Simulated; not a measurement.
Harmonic frequencies (cm⁻¹) at PBE0-D4/def2-TZVP from the program: 97, 130, 215, 715, 723, 787, 939, 956, 978, 1154, 1182, 1216, 1482, 1495, 1497, 2200, 2205, 2259, 3011, 3070, 3122.

Question: Which molecule is it?
A. `N[Si](N)(F)Cl`
B. `O[SiH2][SiH3]`
C. `C[SiH2]O`
D. `CO[SiH3]`

Answer: D.

Wall-clock times of runs on species here: PBE0-D4/def2-TZVP vibrational analysis (4 runs), 78 s to 2.1 min each. They ran on 2 to 4 threads of AMD EPYC 7R13 or Intel Xeon Platinum 8581C (where recorded). Some shared hosts; development build.
